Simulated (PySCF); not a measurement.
Job file and geometry (Å, from GFN2-xTB) of an NMR shielding run on `[Si@@](OC(C)C)(C)(N)[SiH3]`, C4H15NOSi2, GIAO PBE0/pcSseg-1 NMR shielding, non-relativistic, gas phase (PySCF 2.14.0, density-fitted response routines); density fitting, a coarse starting grid and PySCF grid level 2 are the driver's defaults:

```
$ OMP_NUM_THREADS=1 python probes_run.py task.json out

{"job": {"kind": "nmr", "xc": "PBE0", "basis": "pcSseg-1"}, "charge": 0, "multiplicity": 1}
C      2.528537    -0.490120     1.101752
C      1.476409    -0.551742     0.000012
C      2.046016    -0.123281    -1.347936
O      0.416276     0.303557     0.357977
Si    -1.181839     0.089126     0.139125
C     -1.693065    -0.091446    -1.692587
N     -1.592822    -1.470991     0.798235
Si    -2.003745     1.973777     1.172056
H      3.349507    -1.166092     0.880234
H      2.913484     0.522936     1.186813
H      2.083024    -0.775146     2.051576
H      1.096114    -1.578421    -0.078365
H      1.271901    -0.175891    -2.108166
H      2.403979     0.902000    -1.290430
H      2.868071    -0.773334    -1.634153
H     -2.771951    -0.153966    -1.799103
H     -1.362306     0.765450    -2.272996
H     -1.265288    -0.982355    -2.146536
H     -1.303198    -1.670773     1.744023
H     -2.526290    -1.824156     0.661528
H     -3.004741     2.644002     0.331921
H     -1.031806     3.006886     1.539485
H     -2.721022     1.646964     2.415613
```

**Question.** What does the program print?

**Answer.** 
```
coarse grid: 19040 points
cycle   1  E = -869.6503427441  dE =  5.874e-01  |g| = 8.345e-01  |ddm| = 4.090e+00
cycle   2  E = -869.5122295587  dE =  1.381e-01  |g| = 1.190e+00  |ddm| = 1.782e+00
cycle   3  E = -869.7886460530  dE = -2.764e-01  |g| = 1.483e-01  |ddm| = 1.229e+00
cycle   4  E = -869.7927023855  dE = -4.056e-03  |g| = 4.223e-02  |ddm| = 1.379e-01
cycle   5  E = -869.7930677606  dE = -3.654e-04  |g| = 1.250e-02  |ddm| = 4.853e-02
cycle   6  E = -869.7930993854  dE = -3.162e-05  |g| = 3.914e-03  |ddm| = 1.570e-02
cycle   7  E = -869.7931025936  dE = -3.208e-06  |g| = 5.119e-04  |ddm| = 3.399e-03
final grid: 171464 points
cycle   8  E = -869.8470979728  dE = -3.769e-05  |g| = 1.238e-02  |ddm| = 3.026e-02
cycle   9  E = -869.8470676615  dE =  3.031e-05  |g| = 1.770e-02  |ddm| = 2.199e-02
cycle  10  E = -869.8471294247  dE = -6.176e-05  |g| = 1.798e-03  |ddm| = 1.341e-02
cycle  11  E = -869.8471301076  dE = -6.829e-07  |g| = 2.111e-04  |ddm| = 1.752e-03
cycle  12  E = -869.8471301159  dE = -8.292e-09  |g| = 7.562e-05  |ddm| = 2.717e-04
cycle  13  E = -869.8471301171  dE = -1.178e-09  |g| = 2.452e-05  |ddm| = 8.772e-05
cycle  14  E = -869.8471301172  dE = -1.273e-10  |g| = 6.173e-06  |ddm| = 2.807e-05
converged SCF energy = -869.8471301172

GIAO shielding tensors (ppm)
atom      isotropic    diamagn.    paramagn.     s11        s22        s33       span
  0 C      158.854     247.798     -88.944    139.752    150.443    186.366     46.614
  1 C      121.006     241.852    -120.846     87.508    116.359    159.150     71.642
  2 C      159.444     249.546     -90.102    141.508    151.135    185.689     44.181
  3 O      244.817     403.924    -159.106    216.793    246.824    270.835     54.042
  4 Si     351.888     882.319    -530.432    322.644    354.530    378.489     55.845
  5 C      181.468     257.651     -76.183    173.674    177.537    193.193     19.519
  6 N      234.514     319.385     -84.871    203.298    240.823    259.422     56.124
  7 Si     471.639     881.607    -409.968    450.430    473.901    490.587     40.157
  8 H       30.756      29.309       1.447     26.577     28.122     37.568     10.991
  9 H       30.422      30.592      -0.170     27.644     28.624     34.998      7.354
 10 H       30.376      31.023      -0.648     26.042     29.136     35.948      9.906
 11 H       27.159      33.196      -6.037     23.097     28.514     29.865      6.768
 12 H       30.333      32.884      -2.551     25.142     30.808     35.049      9.907
 13 H       30.513      31.513      -1.000     28.195     28.361     34.982      6.787
 14 H       30.759      30.189       0.570     26.425     28.195     37.658     11.233
 15 H       31.695      30.931       0.763     27.959     28.880     38.246     10.287
 16 H       31.594      33.241      -1.647     28.051     29.194     37.537      9.486
 17 H       31.167      33.546      -2.379     27.385     29.430     36.687      9.302
 18 H       31.355      33.265      -1.909     24.423     27.954     41.689     17.266
 19 H       31.487      31.785      -0.298     24.762     27.709     41.989     17.227
 20 H       28.645      29.751      -1.105     25.208     26.809     33.919      8.711
 21 H       28.367      30.448      -2.081     24.507     27.034     33.560      9.053
 22 H       28.581      29.650      -1.070     25.289     26.559     33.893      8.604
```

Size and cost of the density-fitted run: 225 basis functions, 47 s wall time on 1 thread of an Arm Neoverse V2, shared host; peak memory 1.1 GiB.
